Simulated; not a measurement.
The numbers below are computed, except where a source is named.
Pu IV, configuration [Rn] 5f5.

Level of theory: scalar-relativistic Kohn-Sham, LB94 model potential, spin-polarised, spherical densities, finite nucleus; open shells are filled with parallel spins first (spin-orbit coupling, left out, can overturn this in heavy ions); Fermi nuclear charge, rms radius 5.8948 fm (a radial shooting solver on a logarithmic mesh with Libxc functionals).

Energy parts (eV):
kinetic: 955241.81
electron-nucleus: -2042610.37
Hartree: 296645.74
(The LB94 potential has no energy functional, so no total or exchange-correlation energy is given.)

Orbitals (lengths in bohr, moments of r in powers of bohr; r(90%) holds 90 % of the orbital's charge):
| orbital | occ. | eigenvalue (eV) | <r^2> | r(90%) | <r^4> | <1/r> |
|---|---|---|---|---|---|---|
| 1s down | 1 | -122578.8 | 0.0002457 | 0.0245 | 1.737e-07 | 127.6 |
| 1s up | 1 | -122578.8 | 0.0002457 | 0.0245 | 1.737e-07 | 127.6 |
| 2s down | 1 | -23159.63 | 0.003657 | 0.0866 | 0.00002351 | 30.10 |
| 2s up | 1 | -23159.60 | 0.003657 | 0.0866 | 0.00002351 | 30.10 |
| 2p down | 3 | -19118.69 | 0.003305 | 0.0850 | 0.00002183 | 24.87 |
| 2p up | 3 | -19118.67 | 0.003305 | 0.0850 | 0.00002183 | 24.87 |
| 3s up | 1 | -5920.936 | 0.02343 | 0.210 | 0.0008274 | 11.07 |
| 3s down | 1 | -5920.799 | 0.02342 | 0.210 | 0.0008273 | 11.07 |
| 3p up | 3 | -4804.914 | 0.02530 | 0.221 | 0.001001 | 9.611 |
| 3p down | 3 | -4804.740 | 0.02530 | 0.221 | 0.001000 | 9.611 |
| 3d up | 5 | -3863.857 | 0.02110 | 0.208 | 0.0007743 | 8.898 |
| 3d down | 5 | -3863.748 | 0.02110 | 0.208 | 0.0007741 | 8.899 |
| 4s up | 1 | -1553.685 | 0.1080 | 0.442 | 0.01664 | 4.828 |
| 4s down | 1 | -1553.239 | 0.1080 | 0.442 | 0.01666 | 4.827 |
| 4p up | 3 | -1190.584 | 0.1266 | 0.482 | 0.02326 | 4.227 |
| 4p down | 3 | -1190.270 | 0.1266 | 0.482 | 0.02329 | 4.225 |
| 4d up | 5 | -833.9020 | 0.1375 | 0.510 | 0.02892 | 3.824 |
| 4d down | 5 | -833.6392 | 0.1376 | 0.511 | 0.02896 | 3.822 |
| 4f up | 7 | -459.6838 | 0.1345 | 0.524 | 0.03186 | 3.492 |
| 4f down | 7 | -459.3638 | 0.1346 | 0.524 | 0.03192 | 3.490 |
| 5s down | 1 | -374.2618 | 0.4530 | 0.898 | 0.2874 | 2.215 |
| 5s up | 1 | -374.1378 | 0.4541 | 0.900 | 0.2890 | 2.213 |
| 5p up | 3 | -259.5307 | 0.5810 | 1.02 | 0.4814 | 1.896 |
| 5p down | 3 | -259.3390 | 0.5783 | 1.02 | 0.4764 | 1.901 |
| 5d up | 5 | -142.2026 | 0.8018 | 1.22 | 0.9678 | 1.577 |
| 5d down | 5 | -141.4975 | 0.7943 | 1.21 | 0.9485 | 1.585 |
| 6s up | 1 | -83.8113 | 2.154 | 1.97 | 6.615 | 0.9544 |
| 6s down | 1 | -81.6478 | 2.161 | 1.98 | 6.699 | 0.9546 |
| 6p up | 3 | -55.6602 | 3.247 | 2.44 | 15.34 | 0.7597 |
| 6p down | 3 | -53.6948 | 3.315 | 2.47 | 16.12 | 0.7520 |
| 5f up | 5 | -36.7421 | 1.951 | 2.03 | 7.470 | 1.037 |
| 5f down | 0 | -35.1420 | 1.956 | 2.03 | 7.712 | 1.045 |

The highest occupied level is 5f up at -36.742 eV. The density falls to 0.001 e/bohr^3 at r = 3.50 bohr.

The run behind this needed 1.8 s of wall time on one thread (processor not recorded).
